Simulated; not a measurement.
A nudged elastic band was laid between two geometries of F3HHfO + H2 (8 atoms, charge 0, multiplicity 1).

Method: RKS PBE0-D4/def2-SVP.

```yaml
movable_images: 5
climbing_image: yes
spring: 5.0 eV/Å²
optimiser: quadratic models (default)
start_path: through a guess of the saddle point
force_threshold: 0.05 eV/Å
iteration_limit: 60
end_points: relaxed
```

Image 0:

```xyz
8
Properties=species:S:1:pos:R:3
Hf -0.144 0.114 0.071
O -0.449 0.183 1.955
H -0.633 0.260 2.888
F 1.707 0.350 -0.361
F -1.079 1.574 -0.726
F -0.850 -1.484 -0.717
H 1.353 -2.290 0.902
H 1.154 -1.975 1.566
```

Image 6:

```xyz
8
Properties=species:S:1:pos:R:3
Hf 0.367 -0.215 -0.149
O -0.379 -0.457 2.049
H -1.059 -1.136 2.153
F 0.981 -0.289 -1.952
F 0.349 1.655 0.256
F -1.225 -1.308 -0.239
H 1.834 -1.036 0.632
H 0.192 -0.483 2.827
```

(1) What changes between the two ends?

(2) Give the energies along the band, and the barrier.

(3) What is the geometry of the highest image?

(4) What are the harmonic wavenumbers there?

Answers

(1) Bonds broken: H7–H8. Bonds formed: Hf1–H7, O2–H8. F3HHfO + H2 becomes F3H3HfO.

(2) It converged. The highest image is number 3 of 0 to 6, 117.2 kJ/mol above the first end and 47.4 kJ/mol above the last; the last end lies 69.8 kJ/mol above the first. A vibrational analysis at the climbing image gives one clearly imaginary mode, 1045i cm⁻¹: a first-order saddle point. The orbitals stay closed-shell, which can raise the energy where a bond breaks towards radicals; this wasn't checked here.

```json
{"image": "0", "path coordinate (Å)": "0.00", "energy (kJ/mol)": "0.0", "H7–H8 (Å)": "0.76", "Hf1–H7 (Å)": "2.95", "O2–H8 (Å)": "2.72"}
{"image": "1", "path coordinate (Å)": "1.90", "energy (kJ/mol)": "3.1", "H7–H8 (Å)": "0.76", "Hf1–H7 (Å)": "3.50", "O2–H8 (Å)": "3.40"}
{"image": "2", "path coordinate (Å)": "3.81", "energy (kJ/mol)": "5.6", "H7–H8 (Å)": "0.76", "Hf1–H7 (Å)": "3.42", "O2–H8 (Å)": "2.58"}
{"image": "3", "path coordinate (Å)": "5.70", "energy (kJ/mol)": "117.2", "H7–H8 (Å)": "1.06", "Hf1–H7 (Å)": "2.04", "O2–H8 (Å)": "1.20"}
{"image": "4", "path coordinate (Å)": "6.35", "energy (kJ/mol)": "84.1", "H7–H8 (Å)": "1.69", "Hf1–H7 (Å)": "1.90", "O2–H8 (Å)": "0.98"}
{"image": "5", "path coordinate (Å)": "7.00", "energy (kJ/mol)": "71.5", "H7–H8 (Å)": "2.26", "Hf1–H7 (Å)": "1.86", "O2–H8 (Å)": "0.97"}
{"image": "6", "path coordinate (Å)": "7.65", "energy (kJ/mol)": "69.8", "H7–H8 (Å)": "2.80", "Hf1–H7 (Å)": "1.85", "O2–H8 (Å)": "0.96"}
```

(3) 
```xyz
8
Properties=species:S:1:pos:R:3
Hf 0.144 -0.164 -0.011
O -0.433 -0.495 2.015
H -0.984 -1.146 2.466
F 1.414 -0.768 -1.302
F -0.114 1.699 -0.305
F -1.345 -1.214 -0.587
H 1.621 -0.542 1.345
H 0.757 -0.638 1.956
```

(4) 1045i, 65, 154, 161, 182, 187, 266, 362, 555, 576, 668, 676, 679, 1076, 1329, 1700, 1900, 3901 cm⁻¹.

Run time: 6.7 min on 2 threads of Arm Neoverse V1, on a shared host, peak memory 0.22 GiB.
